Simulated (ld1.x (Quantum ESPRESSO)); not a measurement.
# Pseudopotential generation for Hg (Z = 80): TM, LDA (PZ), scalar-relativistic.

Hg, norm-conserving Troullier–Martins (Kleinman–Bylander form), made with ld1.x (Quantum ESPRESSO) 7.5 (LDA (PZ), scalar-relativistic). Core [Kr] 4d10 4f14, reference 5s2 5p6 5d10 6s2 6p0. Waves: 5s (bound): rc 1.45 bohr; 5p (bound): rc 1.45 bohr; 5d (bound): rc 0.45 bohr. Local part: all-electron potential smoothed inside 1.00 bohr (lloc = -1). Core correction: Bessel-smoothed model core, default radius (core density twice the valence density).

Occupied shells without a wave of their own: 6s. They enter only through the test configuration that unscreens the potential, and ld1.x also counts them in the model core charge.

(1) Does this generation succeed?

## Answers

(1) No. ld1.x (Quantum ESPRESSO) 7.5 stopped with "run_pseudo: Errors in PS-KS equation": the pseudo-atom solver did not find the valence states with the expected number of nodes, which is the usual sign of a ghost state. The 5d radius of 0.45 bohr lies inside the outermost node of the all-electron wave at 0.55 bohr. Before that it printed "Warning: n=3, l=2 expected 0 nodes, found 1".

The calculation behind this lasted 0.68 s of wall time on one thread (processor not recorded).
